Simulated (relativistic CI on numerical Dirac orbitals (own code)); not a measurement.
Th76+: sensitivity of the levels to the model

Base calculation: Dirac-Coulomb-Breit CI, orbitals from a KLI potential per configuration, a model potential for QED, unscaled Slater integrals.

CI space (outside the closed core [Ne]): 3s²3p², 3s²3p3d, 3s3p³, 3s²3d², 3p⁴, 3s3p²3d, 3p²3d², 3s3p3d², 3p³3d, 3s²3d4s, 3s²3d4p, 3s²3p4s, 3s3p3d4s, 3p³4s, 3s²3p4p, 3s3p3d4p, 3p³4p, 3s²3p4d, 3p²3d4s, 3s²3p4f, 3s3p²4s, 3p²3d4p, 3s3p²4p, 3s3p²4d, 3s3p²4f, 3s²4s², 3s²3p5s, 3s²4s4p, 3s²3p5p, 3s²3p5d, 3s²3p5f, 3s²3p5g, 3s²4p², 3s3p4s², 3s3p4s4p, 3s3p²5s. Levels of other configurations are missing.

The lowest level and the first level of each name with at least 55 % of one term (blank where a level has no safe partner in the second run):

| Level | Base (eV) | Shift (eV) |
| --- | --- | --- |
| 3s²3p² ³P0 | 0.00 | 0.00 |
| 3s²3p² ³P1 | 921.26 | +9.60 |
| 3s²3p² ¹D2 | 932.62 | +10.61 |
| 3s²3p3d ³F°2 | 1202.90 | +12.83 |
| 3s²3p² ³P2 | 1863.94 | +19.28 |
| 3s²3p² ¹S0 | 1890.19 | +18.15 |
| 3s3p³ ³D°3 | 2088.70 | +12.93 |
| 3s3p³ ³P°0 | 2100.50 | +11.27 |
| 3s²3p3d ³P°0 | 2185.61 | +18.64 |
| 3s3p²3d ⁵D0 | 2335.47 | +11.26 |
| 3s²3p3d ³F°4 | 2342.43 | +26.88 |
| 3s²3p3d ³D°3 | 2382.44 | +26.32 |
| 3s²3p3d ¹P°1 | 2397.05 | +24.82 |
| 3s3p²3d ³G5 | 2565.69 | +20.66 |

At this charge energies of transitions that change n are usually good to better than 1 %, and those within a shell (Δn = 0) to a few per cent.

**Question.** One thing was changed in a second run, which moved the levels as shown. Which?
A. QED terms removed
B. Breit term removed
C. one mean potential for all configurations
D. configuration mixing switched off

**Answer.** B. Breit term removed. The Breit term mainly narrows fine-structure intervals, so removing it widens them.

LS names give the leading component of a level, which can be under half, so a name can repeat, a term be missing and a line seem to break the LS rules.

Timing: of two timed runs behind this, the shorter took 0.98 s of wall time and the longer 2.4 s, on one thread (processor not recorded).
